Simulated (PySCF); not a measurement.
Isomers of C6H9OP.

All values: wB97X-D/def2-SVPD (PySCF) at GFN2-xTB geometries, gas phase, one conformer each. Core orbitals are frozen in the response; Δα² is half the sum of the squared differences of the principal polarisabilities.

**Question.** Rank by polarisability anisotropy Δα, highest first.
A. `[CH3:1][O:2][CH:3]1[CH:4]=[CH:5][PH:6][CH:7]=[CH:8]1` with C1–O2–C3–C4 159°, O2–C3–C4–C5 169°, C4–C5–P6–C7 -38°, C5–P6–C7–C8 39°, O2–C3–C8–C7 -166°
B. `[CH:1]#[C:2][CH2:3][P@@:4]1(=[O:5])[CH2:6][C@H:7]1[CH3:8]` with C2–C3–P4–O5 71°
C. `[CH3:1][CH:2]([CH3:3])[c:4]1[o:5][cH:6][cH:7][p:8]1` with C1–C2–C4–O5 61°
D. `[CH3:1][P:2]([CH3:3])[c:4]1[cH:5][cH:6][cH:7][o:8]1` with C1–P2–C4–C5 37°

**Answer.** A (7.10 Å³), D (6.40 Å³), C (5.08 Å³), B (4.22 Å³).

**Question.** Rank by mean static polarisability, lowest first.
A. `[CH3:1][P:2]([CH3:3])[c:4]1[cH:5][cH:6][cH:7][o:8]1` with C1–P2–C4–C5 37°
B. `[CH3:1][O:2][CH:3]1[CH:4]=[CH:5][PH:6][CH:7]=[CH:8]1` with C1–O2–C3–C4 159°, O2–C3–C4–C5 169°, C4–C5–P6–C7 -38°, C5–P6–C7–C8 39°, O2–C3–C8–C7 -166°
C. `[CH:1]#[C:2][CH2:3][P@@:4]1(=[O:5])[CH2:6][C@H:7]1[CH3:8]` with C2–C3–P4–O5 71°

**Answer.** C (13.70 Å³), B (14.36 Å³), A (14.62 Å³).

All values together:

| SMILES | μ (D) | HOMO (eV) | LUMO (eV) | α (Å³) | Δα (Å³) |
| --- | --- | --- | --- | --- | --- |
| CC(C)c1occp1 | 1.21 | -8.29 | 1.06 | 14.21 | 5.08 |
| CP(C)c1ccco1 | 1.51 | -7.76 | 1.69 | 14.62 | 6.40 |
| COC1C=CPC=C1 | 0.79 | -8.44 | 1.59 | 14.36 | 7.10 |
| C#CC[P@@]1(=O)C[C@H]1C | 4.32 | -8.92 | 1.92 | 13.70 | 4.22 |

Conformers: `[CH3:1][CH:2]([CH3:3])[c:4]1[o:5][cH:6][cH:7][p:8]1` with C1–C2–C4–O5 61°; `[CH3:1][P:2]([CH3:3])[c:4]1[cH:5][cH:6][cH:7][o:8]1` with C1–P2–C4–C5 37°; `[CH3:1][O:2][CH:3]1[CH:4]=[CH:5][PH:6][CH:7]=[CH:8]1` with C1–O2–C3–C4 159°, O2–C3–C4–C5 169°, C4–C5–P6–C7 -38°, C5–P6–C7–C8 39°, O2–C3–C8–C7 -166°; `[CH:1]#[C:2][CH2:3][P@@:4]1(=[O:5])[CH2:6][C@H:7]1[CH3:8]` with C2–C3–P4–O5 71°.

Run times: 4 timed runs behind this (TDDFT wB97X-D/def2-SVPD; inputs of 17 atoms) took 58 s to 2.3 min of wall time each, on one thread of Arm Neoverse N1 or Arm Neoverse V1 (where recorded). Some hosts were shared with other jobs.
